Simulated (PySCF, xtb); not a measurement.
C3H4BrF, SMILES Br/C(C)=C/F.

Harmonic wavenumbers (cm⁻¹) from GFN2-xTB run with xtb 6.7.1 at its own minimum, in rising order: 147, 207, 247, 274, 350, 403, 694, 779, 977, 1045, 1089, 1114, 1263, 1400, 1449, 1461, 1709, 3004, 3019, 3045, 3098.

Task: What does PBE0-D3(BJ)/def2-SVP (PySCF 2.14.0) give at its own minimum? (Estimate from the structure and the level; the computed values follow.)

Result: 178, 229, 264, 290, 390, 432, 747, 865, 988, 1047, 1111, 1205, 1335, 1402, 1445, 1450, 1773, 3060, 3147, 3180, 3246. Paired by order, the mean absolute difference is 49 cm⁻¹ and the zero-point energies are 38.3 and 39.7 kcal/mol.
